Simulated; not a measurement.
System: AlH$_{5}$S, charge 0, singlet. AlH5S (SMILES S.[AlH3]).
B3LYP-D3(BJ)/def2-TZVP minimum from the program:
```xyz
7

Al    -1.0001    -0.8885     0.2472
H     -0.3750    -1.4913     1.5770
H     -2.1657     0.1847     0.3568
H     -0.8474    -1.7097    -1.1048
S      0.8741     0.8374    -0.1326
H      1.8392    -0.0124    -0.5260
H      0.5639     1.1814    -1.3950
```

Total energies in cc-pV(T+d)Z, 14 correlated electrons, 10 frozen orbitals. Radicals and triplets start from unrestricted determinants; spin-orbit coupling is neglected. Cores are frozen in correlated methods. No relativity.

```tsv
method	program	energy (Eh)	minus CCSDT(Q) (mEh)
HF	unnamed code	-642.37470	351.43
MP2	unnamed code	-642.66734	58.79
CCSD	unnamed code	-642.71359	12.54
CCSD(T)	unnamed code	-642.72449	1.64
CCSDT(Q)	unnamed code	-642.72613	0.00
```

Rough core times of the program's runs on a shared machine: CCSD(T) under 20 s, CCSDT(Q) 30 min.
